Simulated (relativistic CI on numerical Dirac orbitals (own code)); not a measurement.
Ra74+: sensitivity of the levels to the model

Base calculation: Dirac-Coulomb-Breit CI, separate exchange-only KLI orbitals for each configuration, model QED, unscaled Slater integrals.

Configurations in the expansion (outside the closed core [Ne]): 3s2 3p2, 3s2 3p 3d, 3s 3p3, 3s2 3d2, 3p4, 3s 3p2 3d, 3p2 3d2, 3s 3p 3d2, 3p3 3d, 3s2 3d 4s, 3s2 3d 4p, 3s2 3p 4s, 3s 3p 3d 4s, 3p3 4s, 3s2 3p 4p, 3s 3p 3d 4p. Levels of other configurations are missing.

Variants: (1) one mean potential for all configurations. Shifts of the energy above 3s2 3p2 3P_0, in eV, for the lowest level and the first level of each name with at least 55 % of one term (blank where a level changes its place among those of its configuration and J or its character, or is not in the variant):

```tsv
Level	Base	Δ(1)
3s2 3p2 3P_0	0.00	0.00
3s2 3p2 3P_1	821.94	+0.01
3s2 3p2 1D_2	833.18	+0.01
3s2 3p 3d 3F°_2	1095.88	-0.26
3s2 3p2 3P_2	1664.73	+0.03
3s2 3p2 1S_0	1690.18	+0.03
3s 3p3 3D°_3	1880.95	+0.22
3s 3p3 3P°_0	1892.76	+0.16
3s2 3p 3d 3P°_0	1976.85	-0.17
3s2 3p 3d 3F°_4	2115.85	-0.27
3s 3p2 3d 5D_0	2120.56	+0.01
3s2 3p 3d 3D°_3	2155.02	-0.27
3s2 3p 3d 1P°_1	2168.89	-0.27
3s 3p2 3d 3G_5	2330.48	-0.03
```

At this charge energies of transitions that change n are usually good to better than 1 %, and those within a shell (Δn = 0) to a few per cent.

Ionisation energy from the two ground configurations alone: base 10184.8 eV. The NIST ASD value (theoretical) is 10190 eV.

LS names give the leading component of a level, which can be under half, so a name can repeat, a term be missing and a line seem to break the LS rules.

Cost: of two timed runs behind this, the shorter took 0.34 s of wall time and the longer 0.46 s, on one thread (processor not recorded).
